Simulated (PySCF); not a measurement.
C3H10Si2.
Atom-mapped SMILES: `[CH3:1][SiH:2]1[CH2:3][SiH2:4][CH2:5]1` (hydrogens: H6, H7, H8 on C1; H9 on Si2; H10, H11 on C3; H12, H13 on Si4; H14, H15 on C5)

Geometry (GFN2-xTB, Å), atoms numbered from 1 in this order:
```xyz
15
C3H10Si2 angstrom
C      2.1306   -0.2996   -0.5367
Si     0.6257   -0.3420    0.6167
C     -0.9264   -1.1682   -0.1589
Si    -1.8814    0.4947   -0.1992
C     -0.3685    1.3025    0.6595
H      2.5478   -1.2922   -0.6729
H      1.8616    0.0846   -1.5158
H      2.9150    0.3342   -0.1355
H      1.0104   -0.8658    1.9364
H     -1.3866   -1.9238    0.4720
H     -0.7707   -1.6315   -1.1297
H     -3.1189    0.5138    0.5848
H     -2.1472    1.0024   -1.5485
H     -0.5753    1.6678    1.6618
H      0.0793    2.1311    0.1168
```

The closed-shell ground state was solved at several levels (PySCF, density fitting, gas phase, non-relativistic).

```
              level  basis functions  HOMO (eV)  LUMO (eV)  gap (eV)  dipole (D)
CAM-B3LYP/def2-SVPD              188      -8.96       1.02      9.98        0.59
     PBE0/def2-SVPD              188      -7.65       0.14      7.79        0.63
```

Q: Estimate the row for PBE0/pcSseg-1, a basis of 149 functions; the other rows only guide the guess.

A: HOMO -7.69 eV, LUMO 0.31 eV, gap 8.00 eV, dipole 0.58 D.

Q: Over all these levels, which gives the widest orbital gap and which the narrowest?

A: CAM-B3LYP/def2-SVPD (range-separated hybrid) has the widest, 9.98 eV, and PBE0/def2-SVPD (global hybrid, 25 % exact exchange) the narrowest, 7.79 eV. The two share the basis. From the narrowest to the widest the HOMO moves by -1.31 eV and the LUMO by +0.88 eV.

Q: How far do the dipole and the HOMO energy spread over the levels?

A: The dipole runs from 0.58 to 0.63 D (mean 0.60 D) and the HOMO from -8.96 to -7.65 eV.

Wall time of the runs with 15 atoms in the input: TDDFT CAM-B3LYP/def2-SVPD, 26 s; PBE0/pcSseg-1 NMR shielding, 61 s; TDDFT PBE0/def2-SVPD, 66 s. They ran on one thread (processor not recorded). This isn't a like-for-like benchmark.
